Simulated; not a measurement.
Reactions of CH₇NSiTe, SMILES `C[Te][SiH2]N`.

Isolated molecules relaxed with PBE0-D4/def2-TZVP; ΔE leaves out vibrations. CCSD(T)/CBS adds triple-zeta CCSD(T) − MP2 to the extrapolated MP2 energy (def2 sets, frozen cores). This one scheme is used for every species, atoms too. For atomizations the MP2-based limit and the directly extrapolated one differ by several kJ/mol either way, and by 10 to 25 for some Ge, Se and Sn compounds, so smaller differences from it don't rank the levels. DFT in def2-TZVPP. Open shells (•) are unrestricted, without spin–orbit coupling. Spin–orbit coupling would lower the free atoms: a little for C, Si; strongly for Te. Elements past krypton have def2 core potentials. Bonds to Ge, Se, Te are less sure, by a few kJ/mol each and by 10 to 20 or more in all where they break to atoms, as the def2 sets lack core-valence functions. Scalar relativity is left out up to krypton. One conformer a species, not always the lowest.

```json
{"reaction": "`C[Te][SiH2]N` + `C=C([SiH3])[TeH]` → `C[Te][SiH2][SiH3]` + `C=C(N)[TeH]`", "ωB97M-V (kJ/mol)": "94", "ωB97X-V (kJ/mol)": "85"}
{"reaction": "`C[Te][SiH2]N` → C• + 7 H• + N• + Si• + Te•", "ωB97M-V (kJ/mol)": "3594", "ωB97X-V (kJ/mol)": "3611"}
{"reaction": "`C[Te][SiH2]N` + `C[N](C)[Ge][F]` → `C[Te][SiH](N)F` + `C[N](C)[GeH]`", "ωB97M-V (kJ/mol)": "-17", "ωB97X-V (kJ/mol)": "-14"}
{"reaction": "`C[Te][SiH2]N` → `N[SiH2]C[TeH]`", "ωB97M-V (kJ/mol)": "54", "ωB97X-V (kJ/mol)": "55"}
{"reaction": "`C[Te][SiH2]N` + `CC(Cl)[SiH2]O` → `C[Te][SiH2]O` + `CC(Cl)[SiH2]N`", "ωB97M-V (kJ/mol)": "9", "ωB97X-V (kJ/mol)": "9"}
{"reaction": "`C[Te][SiH2]N` → `C[SiH](N)[TeH]`", "ωB97M-V (kJ/mol)": "-46", "ωB97X-V (kJ/mol)": "-44"}
{"reaction": "`C[Te][SiH2]N` + ethane → `CC[Te]C` + `N[SiH3]`", "ωB97M-V (kJ/mol)": "102", "ωB97X-V (kJ/mol)": "101"}
{"reaction": "`C[Te][SiH2]N` + `C#C[SiH3]` → `C#C[SiH2][Te]C` + `N[SiH3]`", "ωB97M-V (kJ/mol)": "7", "ωB97X-V (kJ/mol)": "7"}
{"reaction": "`C[Te][SiH2]N` + `O[Si@H](F)[Si@@H](O)F` → `N[SiH2][SiH](O)F` + `C[Te][SiH](O)F`", "ωB97M-V (kJ/mol)": "0", "ωB97X-V (kJ/mol)": "1"}
{"reaction": "`C[Te][SiH2]N` + `CC(=O)[SeH]` → `N[SiH2]C(=O)[SeH]` + dimethyl telluride", "ωB97M-V (kJ/mol)": "84", "ωB97X-V (kJ/mol)": "86"}
```

Give the CCSD(T)/CBS values in the same order. (Estimate.)

Computed: 96, 3615, -22, 56, 9, -40, 99, 6, 2, 81 kJ/mol.

Largest T1 diagnostic: 0.016, for `C[N](C)[GeH]`.

Wall times of runs on species here (7 to 13 atoms): PBE0-D4/def2-TZVPP single point (23 runs), 0.6 to 6 s each on 2 to 4 threads; wB97X-V/def2-TZVPP single point (23 runs), 1.8 to 15 s each on 2 to 4 threads; PBE0-D4/def2-TZVP relaxation (23 runs), 2.7 s to 2.4 min each on 2 to 4 threads, plus one NVIDIA H100 GPU for one of the runs; CCSD(T)/def2-TZVPP single point (23 runs), 3.6 s to 6.1 min each on 2 to 4 threads, plus one NVIDIA H100 GPU for one of the runs. They ran on various AMD EPYC, Arm Neoverse and Intel Xeon processors (where recorded). Some hosts and some GPUs were shared, so the times are rough. The program was a development build.
